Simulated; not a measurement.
Program: an electronic-structure code. Geometries: PBE0-D4/def2-TZVP. ΔE: electronic, gas phase. CCSD(T)/CBS is the MP2 limit (def2-TZVPP, def2-QZVPP) plus CCSD(T) − MP2 in def2-TZVPP, frozen cores. This one scheme is used for every species. Functionals use def2-TZVPP. One conformer a species, not always the lowest.

Consider the formal exchange of groups at the Si–Cl bond: `C[Si@@H](O)[Si@H](O)Cl` + `C=C=S` → `C[SiH](O)[SiH2]O` + `S=C=CCl`.

`C[Si@@H](O)[Si@H](O)Cl`:

```xyz
13

C     0.606   -1.099    1.518
Si    0.662   -0.224   -0.129
O     0.878   -1.261   -1.400
Si   -1.342    0.920   -0.549
O    -1.330    1.845   -1.904
Cl   -1.594    2.106    1.138
H    -0.190   -1.847    1.541
H     0.421   -0.377    2.317
H     1.554   -1.601    1.730
H     1.764    0.788   -0.093
H     1.701   -1.748   -1.453
H    -2.559    0.085   -0.666
H    -0.571    2.412   -2.052
```

`C=C=S`:

```xyz
5

C    -0.223   -0.408    0.397
C     0.252    0.462   -0.450
S     0.817    1.496   -1.458
H    -1.118   -0.189    0.967
H     0.271   -1.361    0.543
```

`C[SiH](O)[SiH2]O`:

```xyz
13

C     0.302    1.996   -0.732
Si   -0.254    0.688    0.469
O    -1.877    0.430    0.266
Si    0.717   -1.429    0.132
O    -0.601   -2.410    0.411
H    -0.266    2.917   -0.577
H     0.155    1.672   -1.765
H     1.361    2.225   -0.589
H     0.033    1.159    1.857
H    -2.157   -0.479    0.402
H     1.238   -1.642   -1.253
H     1.839   -1.771    1.056
H    -0.490   -3.357    0.322
```

`S=C=CCl`:

```xyz
5

S    -0.038   -2.219   -0.673
C    -0.025   -0.760   -0.158
C    -0.015    0.472    0.282
Cl    0.248    1.800   -0.778
H    -0.170    0.707    1.326
```

```tsv
level	ΔE (eV)
PBE	1.92
CCSD(T)/def2-TZVPP	1.98
```

Task: What does CCSD(T)/CBS give? (Estimate.)

Result: The calculation gave: +2.03 eV. The listed levels differ from it by -0.11, -0.05 eV.

Largest T1 diagnostic among the species: 0.017.

From PBE to PBE0 (25 % exact exchange), in def2-TZVPP and without D4, ΔE moves by +0.07 eV. In def2-TZVPP, CCSD(T) changes the Hartree–Fock value by −0.15 eV (the triples alone add −0.02 eV) and MP2 changes it by −0.10 eV.

CCSD(T)/CBS has its own doubt, a few kJ/mol and more with outer-core shells, so smaller differences from it don't rank the levels.

Wall-clock times of runs on species here (5 to 13 atoms): PBE0-D4/def2-TZVPP single point (4 runs), 0.7 to 4.9 s each on 2 to 4 threads, plus one NVIDIA H100 GPU for one of the runs; CCSD(T)/def2-TZVPP single point (4 runs), 3.7 s to 4.4 min each on 2 to 4 threads, plus one NVIDIA H100 GPU for one of the runs; PBE0-D4/def2-TZVP vibrational analysis (2 runs), 15 to 56 s each on 2 to 4 threads; PBE0-D4/def2-TZVP relaxation (4 runs), 3.4 to 96 s each on 2 to 4 threads, plus one NVIDIA H100 GPU for one of the runs. They ran on various AMD EPYC and Arm Neoverse processors. The hosts and some GPUs were shared, so the times are rough. The program was a development build.
